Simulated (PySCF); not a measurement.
A mixed set of molecules.

All values: B3LYP/def2-SVPD (PySCF) at GFN2-xTB geometries, gas phase, one conformer each. Core orbitals are frozen in the response; Δα² is half the sum of the squared differences of the principal polarisabilities.

(1) Rank by HOMO energy, highest first.
A. `C#Cc1cccpc1`
B. `C#C[P@@](=O)(O)C1CC1`
C. `COc1cpc(C)o1`
D. `O[C@@H](C(F)F)[C@@H](F)CF`
E. `COC[C@H](F)C(F)(F)F`

(2) Rank by polarisability anisotropy Δα, highest first.
A. `C#Cc1cccpc1`
B. `[CH3:1][O:2][c:3]1[cH:4][p:5][c:6]([CH3:7])[o:8]1` with C1–O2–C3–C4 180°
C. `[CH3:1][O:2][CH2:3][C@H:4]([F:5])[C:6]([F:7])([F:8])[F:9]` with C1–O2–C3–C4 177°, O2–C3–C4–F5 -85°
D. `[OH:1][C@@H:2]([CH:3]([F:4])[F:5])[C@@H:6]([F:7])[CH2:8][F:9]` with H–O1–C2–C3 -171°, O1–C2–C3–F4 86°, O1–C2–C6–F7 54°, C2–C6–C8–F9 -46°
E. `[CH:1]#[C:2][CH2:3][SH:4]` with C2–C3–S4–H -56°
F. `[CH:1]#[C:2][P@@:3](=[O:4])([OH:5])[CH:6]1[CH2:7][CH2:8]1` with C2–P3–O5–H -113°, C2–P3–C6–C7 82°

## Answers

(1) C (-5.77 eV), A (-6.90 eV), E (-7.89 eV), B (-8.12 eV), D (-8.48 eV).

(2) A (12.32 Å³), B (6.52 Å³), F (4.57 Å³), E (4.31 Å³), C (2.28 Å³), D (1.08 Å³).

All values together:

| SMILES | formula | μ (D) | HOMO (eV) | LUMO (eV) | α (Å³) | Δα (Å³) | electrons | α per electron (Å³) |
| --- | --- | --- | --- | --- | --- | --- | --- | --- |
| COC[C@H](F)C(F)(F)F | C4H6F4O | 2.81 | -7.89 | 0.25 | 8.78 | 2.28 | 74 | 0.119 |
| COc1cpc(C)o1 | C5H7O2P | 2.51 | -5.77 | -0.79 | 13.57 | 6.52 | 68 | 0.200 |
| O[C@@H](C(F)F)[C@@H](F)CF | C4H6F4O | 0.98 | -8.48 | 0.11 | 8.51 | 1.08 | 74 | 0.115 |
| C#Cc1cccpc1 | C7H5P | 1.33 | -6.90 | -1.88 | 15.93 | 12.32 | 62 | 0.257 |
| C#C[P@@](=O)(O)C1CC1 | C5H7O2P | 2.70 | -8.12 | -0.61 | 12.36 | 4.57 | 68 | 0.182 |
| C#CCS | C3H4S | 1.16 | -6.84 | -0.43 | 8.45 | 4.31 | 38 | 0.222 |

Conformers: `[CH3:1][O:2][CH2:3][C@H:4]([F:5])[C:6]([F:7])([F:8])[F:9]` with C1–O2–C3–C4 177°, O2–C3–C4–F5 -85°; `[CH3:1][O:2][c:3]1[cH:4][p:5][c:6]([CH3:7])[o:8]1` with C1–O2–C3–C4 180°; `[OH:1][C@@H:2]([CH:3]([F:4])[F:5])[C@@H:6]([F:7])[CH2:8][F:9]` with H–O1–C2–C3 -171°, O1–C2–C3–F4 86°, O1–C2–C6–F7 54°, C2–C6–C8–F9 -46°; `[CH:1]#[C:2][P@@:3](=[O:4])([OH:5])[CH:6]1[CH2:7][CH2:8]1` with C2–P3–O5–H -113°, C2–P3–C6–C7 82°; `[CH:1]#[C:2][CH2:3][SH:4]` with C2–C3–S4–H -56°.

Problem. How closely does the mean polarisability follow the number of electrons in this set?

Solution. The correlation coefficient is 0.12; α per electron runs from 0.115 to 0.257 Å³.

Time and hardware: 6 timed runs behind this (TDDFT B3LYP/def2-SVPD; inputs of 8 to 15 atoms) took 6 to 88 s of wall time each (median 42 s), on one thread of Arm Neoverse V1 (where recorded). Some hosts were shared with other jobs, which can slow a run.
